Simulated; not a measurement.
The numbers below are computed, except where a source is named.
Cs29+, configuration [Ar] 3d8 (the NIST ground configuration). Code: a radial shooting solver on a logarithmic mesh with Libxc functionals. Model: non-relativistic Kohn-Sham, exchange-only r2SCAN, spin-unpolarised, spherical densities, point nucleus; meta-GGA in the generalised Kohn-Sham scheme; relativity is left out, which matters for an element this heavy.

Radial electron density D(r) = 4 pi r^2 rho(r):

```
   r/bohr * D(r) (the largest magnitude, 87.9, reaches the edge; | marks zero)
 0.001773 | *
 0.002218 |   *
 0.002753 |    *
 0.003444 |      *
 0.004309 |          *
 0.005348 |              *
  0.00669 |                   *
  0.00837 |                         *
  0.01039 |                               *
    0.013 |                                     *
  0.01613 |                                         *
  0.02018 |                                          *
  0.02525 |                                         *
  0.03133 |                                      *
   0.0392 |                                     *
  0.04904 |                                        *
  0.06086 |                                               *
  0.07614 |                                                      *
  0.09526 |                                                     *
   0.1182 |                                             *
   0.1479 |                                     *
   0.1851 |                                     *
   0.2297 |                                        *
   0.2873 |                                     *
   0.3595 |                      *
   0.4461 |         *
   0.5582 | *
   0.6983 *
   0.8667 *
```

D(r) has 3 maxima, at r = 0.0202, 0.0838, 0.239 bohr, and minima at 0.0380, 0.165 bohr, inside which lie 2.02, 11.40 electrons.

The calculation behind this took 0.04 s (wall time) on one thread (processor not recorded).
